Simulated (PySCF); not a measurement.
C₇H₇, charge +1, singlet, geometry from GFN2-xTB (a state made from the parent by changing its charge); M062X/STO-3G run with PySCF.

Here is a job for PySCF.
```python
from pyscf import gto, scf, dft

mol = gto.M(
    atom='''
C     2.29343534    0.49391118    0.32169268
C     0.85748871    0.18805975    0.11299353
C     0.49672912   -1.18720891   -0.05724573
C    -0.80305290   -1.29931904   -0.21768404
C    -1.89355458   -0.55593682   -0.27553294
C    -1.48188375    0.78916309   -0.09897274
C    -0.16015798    1.13244530    0.08566963
H     2.61964282    0.14454779    1.30191924
H     2.91753649    0.00670887   -0.42537173
H     2.45931238    1.56716492    0.26787323
H     1.24722224   -1.95776900   -0.03884145
H    -2.92027566   -0.83484168   -0.42398510
H    -2.26787000    1.53107843   -0.12032076
H     0.09040782    2.17642333    0.21320428
''',
    basis='sto-3g',
    charge=1,
    verbose=4,
    symmetry=True,
)

mf = dft.RKS(mol)
mf.xc = 'm062x'
mf.kernel()
mf.analyze()
```

Output, abridged:

```
PySCF version 2.14.0

[INPUT] verbose = 4
[INPUT] num. atoms = 14
[INPUT] num. electrons = 48
[INPUT] charge = 1
[INPUT] spin (= nelec alpha-beta = 2S) = 0
[INPUT] symmetry True subgroup None
[INPUT] Mole.unit = angstrom
[INPUT] Symbol           X                Y                Z      unit          X                Y                Z       unit  Magmom
[INPUT]  1 C      2.293435340000   0.493911180000   0.321692680000 AA    4.333964676999   0.933356860061   0.607911061477 Bohr   0.0
[INPUT]  2 C      0.857488710000   0.188059750000   0.112993530000 AA    1.620418816807   0.355381422554   0.213526825548 Bohr   0.0
[INPUT]  3 C      0.496729120000  -1.187208910000  -0.057245730000 AA    0.938681994896  -2.243499692543  -0.108178751501 Bohr   0.0
[INPUT]  4 C     -0.803052900000  -1.299319040000  -0.217684040000 AA   -1.517550044538  -2.455357134033  -0.411363217289 Bohr   0.0
[INPUT]  5 C     -1.893554580000  -0.555936820000  -0.275532940000 AA   -3.578299558116  -1.050568332362  -0.520681794896 Bohr   0.0
[INPUT]  6 C     -1.481883750000   0.789163090000  -0.098972740000 AA   -2.800354435943   1.491302107715  -0.187031372398 Bohr   0.0
[INPUT]  7 C     -0.160157980000   1.132445300000   0.085669630000 AA   -0.302654718864   2.140011468051   0.161892137893 Bohr   0.0
[INPUT]  8 H      2.619642820000   0.144547790000   1.301919240000 AA    4.950407473983   0.273155735011   2.460270799902 Bohr   0.0
[INPUT]  9 H      2.917536490000   0.006708870000  -0.425371730000 AA    5.513344924525   0.012677926905  -0.803836070832 Bohr   0.0
[INPUT] 10 H      2.459312380000   1.567164920000   0.267873230000 AA    4.647426852952   2.961512490826   0.506207040803 Bohr   0.0
[INPUT] 11 H      1.247222240000  -1.957769000000  -0.038841450000 AA    2.356908450067  -3.699647225164  -0.073399702781 Bohr   0.0
[INPUT] 12 H     -2.920275660000  -0.834841680000  -0.423985100000 AA   -5.518521205633  -1.577622132572  -0.801215719896 Bohr   0.0
[INPUT] 13 H     -2.267870000000   1.531078430000  -0.120320760000 AA   -4.285653186117   2.893318907929  -0.227373283500 Bohr   0.0
[INPUT] 14 H      0.090407820000   2.176423330000   0.213204280000 AA    0.170846019319   4.112844024814   0.402897697785 Bohr   0.0

nuclear repulsion = 262.570265132286
point group symmetry = C1
symmetry origin: [0. 0. 0.]
symmetry axis x: [1. 0. 0.]
symmetry axis y: [0. 1. 0.]
symmetry axis z: [0. 0. 1.]
num. orbitals of irrep A = 42
number of shells = 28
number of NR pGTOs = 126
number of NR cGTOs = 42
basis = sto-3g
ecp = {}

******** <class 'pyscf.dft.rks.RKS'> ********
method = RKS
initial guess = minao
damping factor = 0
level_shift factor = 0
DIIS = <class 'pyscf.scf.diis.CDIIS'>
diis_start_cycle = 1
diis_space = 8
diis_damp = 0
SCF conv_tol = 1e-09
SCF conv_tol_grad = None
SCF max_cycles = 50
direct_scf = True
direct_scf_tol = 1e-13
XC library pyscf.dft.libxc version 7.1.2
    S. Lehtola, C. Steigemann, M. J. T. Oliveira, and M. A. L. Marques,  SoftwareX 7, 1–5 (2018)
XC functionals = m062x
    Y. Zhao and D. G. Truhlar,  Theor. Chem. Acc. 120, 215 (2008)
    Y. Zhao and D. G. Truhlar,  Theor. Chem. Acc. 120, 215 (2008)
radial grids:
    Treutler-Ahlrichs [JCP 102, 346 (1995); DOI:10.1063/1.469408] (M4) radial grids

becke partition: Becke, JCP 88, 2547 (1988); DOI:10.1063/1.454033
pruning grids: <function nwchem_prune>
grids dens level: 3
symmetrized grids: True
atomic radii adjust function: <function treutler_atomic_radii_adjust>
small_rho_cutoff = 0
Set gradient conv threshold to 3.16228e-05
Initial guess from minao.
tot grids = 167488
init E= -269.354682806603
  HOMO = -0.229328026480184  LUMO = -0.0904574591752277  gap/eV = 3.77886
cycle= 1 E= -267.251510289567  delta_E=  2.1  |g|= 0.34  |ddm|= 5.11
  HOMO = -0.498039354551198  LUMO = -0.367928059402722  gap/eV = 3.54051
cycle= 2 E= -267.255815516199  delta_E= -0.00431  |g|= 0.345  |ddm|= 0.919
  HOMO = -0.494983782795168  LUMO = -0.280700623370819  gap/eV = 5.83094
cycle= 3 E= -267.297767288165  delta_E= -0.042  |g|= 0.0649  |ddm|= 0.526
  HOMO = -0.483390600631565  LUMO = -0.278374961848026  gap/eV = 5.57876
cycle= 4 E= -267.299143339293  delta_E= -0.00138  |g|= 0.0231  |ddm|= 0.105
  HOMO = -0.485731805465053  LUMO = -0.278817001340385  gap/eV = 5.63044
cycle= 5 E= -267.299319216416  delta_E= -0.000176  |g|= 0.00752  |ddm|= 0.0383
  HOMO = -0.486447266383956  LUMO = -0.279617502254808  gap/eV = 5.62812
cycle= 6 E= -267.299339564765  delta_E= -2.03e-05  |g|= 0.00207  |ddm|= 0.0114
  HOMO = -0.486551544512324  LUMO = -0.279651863403046  gap/eV = 5.63003
cycle= 7 E= -267.299341618543  delta_E= -2.05e-06  |g|= 0.00104  |ddm|= 0.00438
  HOMO = -0.486436892838384  LUMO = -0.279513221633683  gap/eV = 5.63068
cycle= 8 E= -267.299342283129  delta_E= -6.65e-07  |g|= 0.00017  |ddm|= 0.00258
  HOMO = -0.486429067219207  LUMO = -0.279492660585986  gap/eV = 5.63103
cycle= 9 E= -267.299342296939  delta_E= -1.38e-08  |g|= 3.67e-05  |ddm|= 0.000337
  HOMO = -0.486429768065605  LUMO = -0.279492576896337  gap/eV = 5.63105
cycle= 10 E= -267.299342298176  delta_E= -1.24e-09  |g|= 1.36e-05  |ddm|= 0.000111
  HOMO = -0.486430407887629  LUMO = -0.279492889611946  gap/eV = 5.63106
cycle= 11 E= -267.299342298474  delta_E= -2.98e-10  |g|= 9.05e-06  |ddm|= 5.69e-05
  HOMO = -0.486429695708203  LUMO = -0.279492253020894  gap/eV = 5.63105
Extra cycle  E= -267.299342298618  delta_E= -1.44e-10  |g|= 7.64e-06  |ddm|= 4.41e-05
converged SCF energy = -267.299342298618
**** SCF Summaries ****
Total Energy =                        -267.299342298618285
Nuclear Repulsion Energy =             262.570265132286295
One-electron Energy =                 -868.372537561217655
Two-electron Energy =                  338.502930130313018
Two-electron Coulomb Energy =          378.609002002557020
DFT Exchange-Correlation Energy =      -40.106071872243987
HOMO-LUMO gap [eV] =                     5.631054634955968
**** MO energy ****
MO #1   energy= -10.7623049819268  occ= 2
MO #2   energy= -10.6742044922599  occ= 2
MO #3   energy= -10.6693357738543  occ= 2
MO #4   energy= -10.6604431451688  occ= 2
MO #5   energy= -10.6506184775291  occ= 2
MO #6   energy= -10.6201065614783  occ= 2
MO #7   energy= -10.5772944824919  occ= 2
MO #8   energy= -1.20631389069247  occ= 2
MO #9   energy= -1.08236142044061  occ= 2
MO #10  energy= -1.05226838840253  occ= 2
MO #11  energy= -0.967751108196874 occ= 2
MO #12  energy= -0.887912002614056 occ= 2
MO #13  energy= -0.844557915749709 occ= 2
MO #14  energy= -0.798099004411168 occ= 2
MO #15  energy= -0.757663209438798 occ= 2
MO #16  energy= -0.703288322680344 occ= 2
MO #17  energy= -0.691247608089792 occ= 2
MO #18  energy= -0.678948269022731 occ= 2
MO #19  energy= -0.636202075293796 occ= 2
MO #20  energy= -0.6249222656098   occ= 2
MO #21  energy= -0.606966346499392 occ= 2
MO #22  energy= -0.595848294818963 occ= 2
MO #23  energy= -0.512288040206267 occ= 2
MO #24  energy= -0.486429695708203 occ= 2
MO #25  energy= -0.279492253020894 occ= 0
MO #26  energy= -0.130418243280159 occ= 0
MO #27  energy= -0.102096009381778 occ= 0
MO #28  energy= 0.0697710951415724 occ= 0
MO #29  energy= 0.183852772268866  occ= 0
MO #30  energy= 0.208055072326601  occ= 0
MO #31  energy= 0.239072907562265  occ= 0
MO #32  energy= 0.284389515969823  occ= 0
 ** Mulliken pop on meta-lowdin orthogonal AOs  **
 ** Mulliken pop  **
 ** Mulliken atomic charges  **
charge of    0C =     -0.13226
charge of    1C =      0.10502
charge of    2C =     -0.05102
charge of    3C =      0.32462
charge of    4C =     -0.03914
charge of    5C =      0.03353
charge of    6C =     -0.02348
charge of    7H =      0.08983
charge of    8H =      0.08630
charge of    9H =      0.08761
charge of   10H =      0.14721
charge of   11H =      0.14954
charge of   12H =      0.11766
charge of   13H =      0.10459

WARN: System has nonzero charge 1; the dipole moment is origin-dependent.
Location of origin: [0. 0. 0.]

Dipole moment(X, Y, Z, Debye): -1.54536, -1.63994, -0.30734
```
